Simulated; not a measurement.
The numbers below are computed, except where a source is named.
Sc, configuration [Ar] 3d1 4s2 (the NIST ground configuration). Level of theory: non-relativistic Kohn-Sham, r2SCAN, spin-polarised, spherical densities, point nucleus; open shells are filled with parallel spins first; meta-GGA in the generalised Kohn-Sham scheme (a radial shooting solver on a logarithmic mesh with Libxc functionals).

Normalised radial functions P(r) = r R(r), r in bohr:

| r | 3s down | 3d down |
|---|---|---|
| 0.004726 | 0.0847 | 0.0000 |
| 0.005415 | 0.0957 | 0.0000 |
| 0.006203 | 0.1077 | 0.0000 |
| 0.007107 | 0.1210 | 0.0000 |
| 0.008142 | 0.1356 | 0.0000 |
| 0.009329 | 0.1513 | 0.0000 |
| 0.01069 | 0.1682 | 0.0001 |
| 0.01224 | 0.1862 | 0.0001 |
| 0.01403 | 0.2049 | 0.0001 |
| 0.01607 | 0.2240 | 0.0002 |
| 0.01841 | 0.2431 | 0.0002 |
| 0.02127 | 0.2626 | 0.0004 |
| 0.02436 | 0.2792 | 0.0005 |
| 0.02791 | 0.2931 | 0.0008 |
| 0.03198 | 0.3028 | 0.0012 |
| 0.03664 | 0.3068 | 0.0017 |
| 0.04198 | 0.3030 | 0.0025 |
| 0.04809 | 0.2896 | 0.0036 |
| 0.0551 | 0.2644 | 0.0051 |
| 0.06312 | 0.2255 | 0.0074 |
| 0.07232 | 0.1715 | 0.0104 |
| 0.08285 | 0.1016 | 0.0147 |
| 0.09492 | 0.0162 | 0.0206 |
| 0.1088 | -0.0826 | 0.0286 |
| 0.1246 | -0.1905 | 0.0393 |
| 0.1427 | -0.3005 | 0.0534 |
| 0.1635 | -0.4035 | 0.0717 |
| 0.1874 | -0.4879 | 0.0950 |
| 0.2147 | -0.5408 | 0.1241 |
| 0.2459 | -0.5497 | 0.1598 |
| 0.2818 | -0.5039 | 0.2025 |
| 0.3228 | -0.3973 | 0.2521 |
| 0.3698 | -0.2306 | 0.3080 |
| 0.4237 | -0.0133 | 0.3689 |
| 0.4855 | 0.2383 | 0.4335 |
| 0.5562 | 0.5001 | 0.4997 |
| 0.6372 | 0.7411 | 0.5631 |
| 0.73 | 0.9308 | 0.6199 |
| 0.8364 | 1.0454 | 0.6654 |
| 0.9582 | 1.0718 | 0.6943 |
| 1.098 | 1.0134 | 0.7042 |
| 1.258 | 0.8871 | 0.6942 |
| 1.441 | 0.7194 | 0.6650 |
| 1.664 | 0.5291 | 0.6163 |
| 1.907 | 0.3632 | 0.5604 |
| 2.184 | 0.2271 | 0.5011 |
| 2.503 | 0.1284 | 0.4400 |
| 2.867 | 0.0656 | 0.3793 |
| 3.285 | 0.0320 | 0.3260 |
| 3.763 | 0.0136 | 0.2737 |
| 4.312 | 0.0049 | 0.2213 |
| 4.94 | 0.0015 | 0.1716 |
| 5.659 | 0.0004 | 0.1267 |
| 6.484 | 0.0001 | 0.0883 |
| 7.428 | 0.0000 | 0.0574 |
| 8.511 | 0.0000 | 0.0344 |
| 9.751 | 0.0000 | 0.0186 |
| 11.17 | 0.0000 | 0.0090 |
| 12.8 | 0.0000 | 0.0040 |

3s down: eigenvalue -55.927 eV, 2 radial nodes at r = 0.0972, 0.427 bohr, <r> = 1.08 bohr, 90 % of the charge inside 1.62 bohr. 3d down (empty): eigenvalue -2.585 eV, 0 radial nodes, <r> = 1.96 bohr, 90 % of the charge inside 3.65 bohr.

Time and hardware: the calculation behind this needed 0.15 s on one thread (processor not recorded).
